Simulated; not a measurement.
The numbers below are computed, except where a source is named.
Question: Np IV, configuration [Rn] 5f4. Level of theory: scalar-relativistic Kohn-Sham, PW91, spin-polarised, spherical densities, finite nucleus; open shells are filled with parallel spins first (spin-orbit coupling, left out, can overturn this in heavy ions); Fermi nuclear charge, rms radius 5.7436 fm (a radial shooting solver on a logarithmic mesh with Libxc functionals). Some entries of the table are withheld. Estimate them.

orbital  occ.  eigenvalue (hartree)  <r> (bohr)
1s down     1             -4375.230     0.01344
1s up       1             -4375.230     0.01344
2s up       1             -822.2849     0.05640
2s down     1             -822.2846     0.05640
2p up       3             -681.2574     0.05269
2p down     3             -681.2571     0.05269
3s up       1             -209.0398      0.1455
3s down     1             -209.0256      0.1455
3p up       3             -169.9724      0.1500
3p down     3             -169.9577      0.1500
3d up       5             -136.5080      0.1365
3d down     5             -136.4966      0.1365
4s up       1             -54.27385      0.3148
4s down     1             -54.26449      0.3148
4p up       3             -41.50859      0.3394
4p down     3             -41.50078      0.3394
4d up       5             -28.81503      0.3520
4d down     5             -28.80649      0.3520
4f up       7             -15.43373      0.3474
4f down     7             -15.42009      0.3473
5s up       1             -12.82336      0.6535
5s down     1             -12.77597      0.6524
5p up       3              -8.85957      0.7362
5p down     3              -8.79627      0.7345
5d up       5              -4.72540      0.8627
5d down     5              -4.64579      0.8604
6s up       1              -2.71470       1.428
6s down     1              -2.63148       1.437
6p up       3              -1.74443       1.737
6p down     3              -1.67928       1.757
5f up       4              -1.03168       1.338
5f down     0              -0.94882       1.365
6d up       0                   (1)       2.493
7s up       0              -0.83149       3.221
6d down     0                   (2)       2.545
7s down     0              -0.80881       3.245

Answer: 
(1) 6d up eigenvalue (hartree): -0.84663
(2) 6d down eigenvalue (hartree): -0.81109

Run time: the run behind this took 0.46 s on one thread (processor not recorded).
